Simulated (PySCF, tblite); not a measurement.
Isomers of C6H13NOSi. All values are computed: GFN2-xTB (tblite) harmonic vibrations without scaling, gas phase. The method is semi-empirical: single wavenumbers can be off by several per cent or more. Modes of hydrogen on silicon can be 10 to 20 % off. One conformer each.

Electronic energies: PBE0/pcSseg-1 single points on the GFN2-xTB geometries (PySCF, gas phase).

```
                       SMILES  electronic energy, lowest = 0 (kcal/mol)
       C/C=N\[Si@H](C)CC(C)=O                                      16.9
    NCC[SiH2]O[C@]12C[C@H]1C2                                      66.2
[H]/N=C/[C@@H]1CO[Si](C)(C)C1                                       0.0
    C=N[SiH2][C@@H](C)CC(C)=O                                      35.7
         CCNC(=O)C/C=C\[SiH3]                                      33.9
         C=C([SiH2]N)C(=O)CCC                                      23.8
```

Task: How do GFN2-xTB zero-point energies change the relative energies?

Result: 
```tsv
SMILES	ZPE (kcal/mol)	of it from modes above 1550 cm⁻¹	electronic (kcal/mol)	with ZPE, lowest = 0 (kcal/mol)	lowest mode (cm⁻¹)	rings
[H]/N=C/[C@@H]1CO[Si](C)(C)C1	114.1	58.7	0.0	0.0	46	1
C/C=N\[Si@H](C)CC(C)=O	110.8	60.0	16.9	13.6	18	0
C=C([SiH2]N)C(=O)CCC	110.4	59.9	23.8	20.1	14i	0
CCNC(=O)C/C=C\[SiH3]	109.4	58.1	33.9	29.2	19	0
C=N[SiH2][C@@H](C)CC(C)=O	110.2	58.4	35.7	31.8	40	0
NCC[SiH2]O[C@]12C[C@H]1C2	111.9	59.4	66.2	64.0	22	2
```

The zero-point energies span 4.7 kcal/mol, from `CCNC(=O)C/C=C\[SiH3]` to `[H]/N=C/[C@@H]1CO[Si](C)(C)C1`. Slightly imaginary modes are left out of the zero-point energy: `C=C([SiH2]N)C(=O)CCC` 13.5i cm⁻¹. The order is unchanged.

Task: And how do the electronic energies of GFN2-xTB itself compare?

Result: `[H]/N=C/[C@@H]1CO[Si](C)(C)C1` 0.0; `C/C=N\[Si@H](C)CC(C)=O` 7.4; `C=C([SiH2]N)C(=O)CCC` 14.5; `CCNC(=O)C/C=C\[SiH3]` 10.7; `C=N[SiH2][C@@H](C)CC(C)=O` 13.9; `NCC[SiH2]O[C@]12C[C@H]1C2` 24.5 kcal/mol, lowest = 0. Against the energies above, taken from the same isomer `[H]/N=C/[C@@H]1CO[Si](C)(C)C1`, the largest difference is 41.7 kcal/mol.

Wall time of the runs with 22 atoms in the input: PBE0/pcSseg-1 NMR shielding in PySCF (6 runs), 50 to 92 s each. They ran on one thread of various Arm Neoverse processors. Each time covers all that its run computed. The hosts were shared, so the times are rough.
